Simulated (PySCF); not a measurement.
Structure problem from calculated spectra and properties.

Elements present: C, F, H and O. Monoisotopic mass: 126.0492 u.

| Item | Value |
| --- | --- |
| 13C NMR | chemical shifts (computed TMS as zero) by class: 133.0 (1 C), 67.1 (1 C), 55.3 (1 C), 19.0 (1 C) ppm [GIAO PBE0/pcSseg-1] |
| UV, strongest line | among the 8 lowest singlet transitions: S6 at 9.79 eV (127 nm, f = 0.034) [TDDFT CAM-B3LYP/def2-SVPD] |
| Dipole | 2.51 D [CAM-B3LYP/def2-SVPD] |
| 1H NMR | chemical shifts (computed TMS as zero) by class: 4.23 (2 H), 3.79 (3 H), 1.44 (3 H) ppm [GIAO PBE0/pcSseg-1] |
| Rotational structure | rotational constants A, B, C: 3.519, 1.424, 1.328 GHz [GFN2-xTB] |
| Polarisability | 60.4 au [CAM-B3LYP/def2-SVPD] |

Gas-phase values; electronic properties from PySCF, density fitting. Levels stand in brackets. Geometry: GFN2-xTB, one conformer, isolated molecule. NMR classes are plain means over equivalent atoms (diastereotopic ones count apart unless rotation or inversion swaps them), as if these changed places fast.

Question: Which formula fits the mass and the elements?

Answer: C4H8F2O2 (calculated 126.0492). No other formula that holds each of these elements comes within 0.0003 u with a fitting electron parity and a possible valence count.

Question: Propose a structure and show how it fits.

Answer: Numbering: `[CH3:1][CH2:2][O:3][C:4]([F:5])([F:6])[O:7][CH3:8]`. Its formula, C4H8F2O2, gives 0 degrees of unsaturation, so no ring and no π bond. 4 carbons fall into 4 classes; from least to most shielded: CF2 carbon [C4] (133.0 ppm), sp3 carbon bound to oxygen [C2] (67.1 ppm), methoxy carbon [C8] (55.3 ppm), methyl carbon [C1] (19.0 ppm). Hydrogen classes from least to most shielded: 2 H on an sp3 carbon bound to oxygen, C2 (4.23 ppm), 3 H on a methoxy carbon, C8 (3.79 ppm), 3 H on a methyl carbon, C1 (1.44 ppm, a mean of values up to 1.0 ppm apart in this geometry). The optimised geometry has point group C1 and is an asymmetric top. Structure: `CCOC(F)(F)OC`. Computed isomers that give other values at the same levels: `COC(OC)C(F)F` (13C chemical shifts (computed TMS as zero) by class: 123.3 (1 C), 109.0 (1 C), 57.3 (2 C) ppm); `CO[C@@H](F)COCF` (13C chemical shifts (computed TMS as zero) by class: 121.4 (1 C), 105.7 (1 C), 71.4 (1 C), 58.8 (1 C) ppm); `CC(OCF)OCF` (13C chemical shifts (computed TMS as zero) by class: 104.2 (2 C), 103.2 (1 C), 25.5 (1 C) ppm). The assignments are read from this structure; whether some other isomer fits the data as well wasn't checked.

Conformer computed: `[CH3:1][CH2:2][O:3][C:4]([F:5])([F:6])[O:7][CH3:8]`: C1–C2–O3–C4 93°, C2–O3–C4–F5 61°, O3–C4–O7–C8 -54°.

Wall time of the runs with 16 atoms in the input: PBE0/pcSseg-1 NMR shielding (4 runs), 46 to 55 s each on one thread of Arm Neoverse N1; TDDFT CAM-B3LYP/def2-SVPD, 67 s on one thread of Arm Neoverse V1. This isn't a like-for-like benchmark. The hosts were shared with other jobs, which can slow a run.
